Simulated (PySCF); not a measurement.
PySCF input:

```python
from pyscf import gto, scf, dft

mol = gto.M(
    atom='''
    Cl   -1.70065562   -0.32158786    0.05694345
    Si    0.00102501    0.63883195   -0.00618000
    Cl    1.69961322   -0.32808452   -0.05065858
    H     0.00337071    2.10078307   -0.02032277
    ''',
    basis='def2-tzvpd',
    charge=1,
    spin=0,
    verbose=4,
)

mf = scf.RHF(mol).density_fit(auxbasis='def2-universal-jkfit')
mf.conv_tol = 1e-9
mf.max_cycle = 100
mf.max_memory = 1500
mf.kernel()
if not mf.converged:
    mf = mf.newton()
    mf.kernel(mf.make_rdm1())
mf.analyze()
```

Q: Predict the final energy.

A: -1208.34061 Eh (HF/def2-TZVPD).
